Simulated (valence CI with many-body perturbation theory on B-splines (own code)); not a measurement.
## Energy levels of Rg7+

Level of theory: configuration interaction combined with many-body perturbation theory (CI+MBPT): four valence electrons over a frozen Dirac-Fock core [Rn] 5f14, radial functions for each j: 7 s, 7 p, 8 d, 6 f, 4 g, 1 h, with the one-electron correlation potential Σ1, the two-electron term Σ2, the three-electron term Σ3, Breit, model QED; selected CI, second order for the rest, scaled by the run's own slope (own B-spline code, finite nucleus).

No measured levels were compared; by estimate terms of the open shell hold to 2 to 4 % of their energy, and close levels can change places; different configurations can be misplaced against each other by 1,000 to 8,000 cm⁻¹. The list stops below the first excitations out of the core. The start configuration was taken from a lighter ion of the sequence.

Levels 46 to 90 of 115, with energies above the lowest level, (6d3/2^4) J=0. "Leading %" is the weight of the configuration and term that name the level; weights of strongly mixed levels are sums over their largest components and can fall short. In the jj column 3d3/2^4 stands for four electrons in 3d with j = 3/2. Lifetimes count E1, E2, E3, M1 and M2 decay at the calculated energies, and are blank where another channel may lead or the interval is too uncertain; long ones can be off by a factor of two.

| No. | Configuration | Term | J | E (cm⁻¹) | Leading % | g | Second component | Lifetime | Leading jj |
| --- | --- | --- | --- | --- | --- | --- | --- | --- | --- |
| 46 | 6d³7s | ⁵P | 3 | 147450 | 67 | 1.514 | 19 % 6d³7s ³D | 340 μs | 6d3/2^2 6d5/2 7s (65 %) |
| 47 | 6d³7s | ⁵F | 4 | 158150 | 36 | 1.169 | 27 % 6d³7s ³G | 303 μs | 6d3/2 6d5/2^2 7s (74 %) |
| 48 | 6d³7s | ⁵F | 5 | 158690 | 49 | 1.211 | 41 % 6d³7s ³H | 392 μs | 6d3/2 6d5/2^2 7s (84 %) |
| 49 | 6d³7s | ³F | 2 | 160130 | 36 | 1.080 | 16 % 6d³7s ³D | 273 μs | 6d3/2^2 6d5/2 7s (77 %) |
| 50 | 6d³7s | ³F | 3 | 164550 | 47 | 1.081 | 20 % 6d³7s ³G | 237 μs | 6d3/2 6d5/2^2 7s (86 %) |
| 51 | 6d⁴ | ¹S | 0 | 165300 | 52 |  | 23 % 6d³7s ³P | 327 μs | 6d5/2^4 (56 %) |
| 52 | 6d³7s | ³P | 1 | 165950 | 50 | 1.661 | 28 % 6d³7s ⁵P | 283 μs | 6d3/2 6d5/2^2 7s (89 %) |
| 53 | 6d³7s | ³D | 2 | 166650 | 36 | 1.251 | 24 % 6d³7s ⁵P | 250 μs | 6d3/2 6d5/2^2 7s (87 %) |
| 54 | 6d³7s | ³H | 6 | 169460 | 99 | 1.166 |  | 382 μs | 6d3/2 6d5/2^2 7s (99 %) |
| 55 | 6d³7s | ³F | 4 | 170360 | 47 | 1.061 | 33 % 6d³7s ³H | 259 μs | 6d3/2 6d5/2^2 7s (97 %) |
| 56 | 6d³7s | ³F | 3 | 172150 | 47 | 1.208 | 26 % 6d³7s ³D | 264 μs | 6d3/2 6d5/2^2 7s (77 %) |
| 57 | 6d³7s | ³P | 1 | 175530 | 51 | 1.012 | 37 % 6d³7s ³D | 214 μs | 6d3/2 6d5/2^2 7s (84 %) |
| 58 | 6d³7s | ³D | 3 | 176960 | 55 | 1.241 | 37 % 6d³7s ³F | 267 μs | 6d3/2 6d5/2^2 7s (92 %) |
| 59 | 6d³7s | ¹H | 5 | 177420 | 61 | 1.031 | 32 % 6d³7s ³H | 288 μs | 6d3/2 6d5/2^2 7s (93 %) |
| 60 | 6d³7s | ³P | 2 | 179570 | 32 | 1.180 | 22 % 6d³7s ³D | 215 μs | 6d3/2 6d5/2^2 7s (82 %) |
| 61 | 6d³7s | ³F | 4 | 179650 | 75 | 1.200 | 12 % 6d³7s ¹G | 266 μs | 6d3/2 6d5/2^2 7s (93 %) |
| 62 | 6d³7s | ³P | 0 | 180770 | 71 |  | 16 % 6d⁴ ³P | 196 μs | 6d3/2 6d5/2^2 7s (67 %) |
| 63 | 6d³7s | ¹D | 2 | 184400 | 28 | 1.059 | 23 % 6d³7s ³P | 253 μs | 6d3/2 6d5/2^2 7s (79 %) |
| 64 | 6d³7s | ¹F | 3 | 188080 | 67 | 1.044 | 10 % 6d³7s ³F | 240 μs | 6d3/2 6d5/2^2 7s (82 %) |
| 65 | 6d³7p | ³F° | 2 | 189620 | 38 | 0.673 | 36 % 6d³7p ⁵G° | 775 ps | 6d3/2^3 7p1/2 (94 %) |
| 66 | 6d³7s | ³G | 5 | 194630 | 54 | 1.189 | 20 % 6d³7s ¹H | 232 μs | 6d5/2^3 7s (86 %) |
| 67 | 6d³7s | ³P | 2 | 194750 | 41 | 1.269 | 30 % 6d³7s ³D | 217 μs | 6d3/2 6d5/2^2 7s (65 %) |
| 68 | 6d³7s | ³D | 1 | 195870 | 66 | 0.707 | 20 % 6d³7s ¹P | 232 μs | 6d3/2 6d5/2^2 7s (90 %) |
| 69 | 6d³7p | ³D° | 1 | 197940 | 43 | 0.656 | 25 % 6d³7p ⁵F° | 143 ps | 6d3/2^3 7p1/2 (91 %) |
| 70 | 6d³7s | ³F | 4 | 204650 | 40 | 1.099 | 32 % 6d³7s ¹G | 170 μs | 6d5/2^3 7s (94 %) |
| 71 | 6d²7s² | ³F | 2 | 210110 | 65 | 0.790 | 15 % 6d²7s² ¹D | 5.73 μs | 6d3/2^2 7s^2 (79 %) |
| 72 | 6d³7s | ³D | 2 | 213440 | 37 | 1.133 | 32 % 6d³7s ¹D | 38.6 μs | 6d5/2^3 7s (62 %) |
| 73 | 6d³7s | ³D | 1 | 213450 | 45 | 0.901 | 28 % 6d³7s ¹P | 170 μs | 6d5/2^3 7s (84 %) |
| 74 | 6d³7s | ³D | 3 | 218270 | 59 | 1.260 | 18 % 6d³7s ¹F | 173 μs | 6d5/2^3 7s (85 %) |
| 75 | 6d³7p | ³D° | 2 | 218420 | 27 | 1.022 | 22 % 6d³7p ⁵F° | 280 ps | 6d3/2^2 6d5/2 7p1/2 (96 %) |
| 76 | 6d³7p | ⁵G° | 3 | 218500 | 54 | 0.967 | 19 % 6d³7p ³F° | 373 ps | 6d3/2^2 6d5/2 7p1/2 (96 %) |
| 77 | 6d³7p | ³D° | 1 | 222610 | 35 | 1.108 | 31 % 6d³7p ⁵D° | 284 ps | 6d3/2^2 6d5/2 7p1/2 (94 %) |
| 78 | 6d³7p | ⁵D° | 0 | 224530 | 44 |  | 38 % 6d³7p ³P° | 322 ps | 6d3/2^2 6d5/2 7p1/2 (97 %) |
| 79 | 6d³7s | ¹D | 2 | 225920 | 56 | 1.054 | 14 % 6d³7s ³P | 88.3 μs | 6d5/2^3 7s (76 %) |
| 80 | 6d³7p | ³H° | 4 | 226190 | 33 | 1.014 | 20 % 6d³7p ³G° | 349 ps | 6d3/2^2 6d5/2 7p1/2 (92 %) |
| 81 | 6d³7p | ³I° | 5 | 227850 | 28 | 1.026 | 17 % 6d³7p ³H° | 395 ps | 6d3/2^2 6d5/2 7p1/2 (96 %) |
| 82 | 6d³7p | ³D° | 2 | 228730 | 29 | 1.165 | 15 % 6d³7p ⁵D° | 139 ps | 6d3/2^2 6d5/2 7p1/2 (94 %) |
| 83 | 6d²7s² | ³P | 0 | 229310 | 73 |  | 21 % 6d²7s² ¹S | 776 ns | 6d3/2^2 7s^2 (90 %) |
| 84 | 6d³7p | ³F° | 3 | 232760 | 20 | 1.143 | 17 % 6d³7p ³G° | 127 ps | 6d3/2^2 6d5/2 7p1/2 (88 %) |
| 85 | 6d³7p | ⁵P° | 1 | 235520 | 26 | 1.560 | 13 % 6d³7p ³D° | 94.1 ps | 6d3/2^2 6d5/2 7p1/2 (95 %) |
| 86 | 6d³7p | ³F° | 4 | 236250 | 30 | 1.108 | 15 % 6d³7p ³H° | 105 ps | 6d3/2^2 6d5/2 7p1/2 (93 %) |
| 87 | 6d²7s² | ³F | 3 | 239530 | 95 | 1.084 |  | 6.65 μs | 6d3/2 6d5/2 7s^2 (95 %) |
| 88 | 6d³7p | ⁵P° | 2 | 247500 | 24 | 1.463 | 21 % 6d³7p ³P° | 122 ps | 6d3/2^2 6d5/2 7p1/2 (78 %) |
| 89 | 6d³7p | ³D° | 3 | 249420 | 30 | 1.224 | 17 % 6d³7p ⁵D° | 136 ps | 6d3/2^2 6d5/2 7p1/2 (81 %) |
| 90 | 6d²7s² | ³P | 2 | 250570 | 46 | 1.192 | 32 % 6d²7s² ¹D | 2.33 μs | 6d3/2 6d5/2 7s^2 (90 %) |

The run behind this took 4.1 min (wall time) on one thread of Arm Neoverse V1. The host was shared with other jobs.
